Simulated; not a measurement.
Values are calculated unless marked as measured or tabulated.
How relativity changes the ionisation of neutral rutherfordium ([Rn] 5f14 6d2 7s2) to Rf+ ([Rn] 5f14 6d1 7s2). Spin-unpolarised spherical Kohn-Sham, PBE, point nucleus unless stated (finite: rms radius 5.9532 fm), a radial shooting solver on a logarithmic mesh with Libxc functionals. A level marked "c x" has the speed of light scaled by that factor and shares open shells by 2j + 1; other Dirac levels either fill j = l - 1/2 first or share by 2j + 1.

non-rel.: E(Rf) (hartree) -34341.6664; E(Rf+) (hartree) -34341.3678; IE (eV) 8.127; HOMO 7s; <r> HOMO (bohr) 4.091
scalar-rel.: E(Rf) (hartree) -38524.7897; E(Rf+) (hartree) -38524.5847; IE (eV) 5.579; HOMO 6d; <r> HOMO (bohr) 2.850
scalar-rel., finite nucleus: E(Rf) (hartree) -38460.8891; E(Rf+) (hartree) -38460.6832; IE (eV) 5.603; HOMO 6d; <r> HOMO (bohr) 2.846
Dirac, 2j+1 shares: E(Rf) (hartree) -38778.9484; E(Rf+) (hartree) -38778.7420; IE (eV) 5.618; HOMO 6d5/2; <r> HOMO (bohr) 2.999
Dirac, low j first: E(Rf) (hartree) -38778.9860; E(Rf+) (hartree) -38778.7662; IE (eV) 5.980; HOMO 6d3/2; <r> HOMO (bohr) 2.722
Dirac, 2j+1 shares, finite nucleus: E(Rf) (hartree) -38712.9819; E(Rf+) (hartree) -38712.7745; IE (eV) 5.642; HOMO 6d5/2; <r> HOMO (bohr) 2.993
Dirac, c x 1.5: E(Rf) (hartree) -35921.9905; E(Rf+) (hartree) -35921.7319; IE (eV) 7.037; HOMO 6d5/2; <r> HOMO (bohr) 2.661
Dirac, c x 3: E(Rf) (hartree) -34699.1814; E(Rf+) (hartree) -34698.8927; IE (eV) 7.858; HOMO 6d5/2; <r> HOMO (bohr) 2.524
Dirac, c x 100: E(Rf) (hartree) -34341.9788; E(Rf+) (hartree) -34341.6801; IE (eV) 8.127; HOMO 7s1/2; <r> HOMO (bohr) 4.091

NIST Atomic Spectra Database: 6.02 eV (theoretical). The relativistic part of the total energy of Rf is -4371 hartree (Dirac, 2j+1 shares, finite nucleus), 13 % of the non-relativistic value. Spin polarisation and multiplet splitting of open shells are left out at every level.

Beside tabulated values, note that relativity, absent from the non-relativistic runs, is large for the heavy elements, and spin-unpolarised runs miss the spin-polarisation part of the exchange energy of open shells, and scalar-relativistic runs lack spin-orbit coupling.

Timing: 18 timed runs behind this took 0.16 to 0.32 s of wall time each (median 0.26 s), on one thread (processor not recorded).
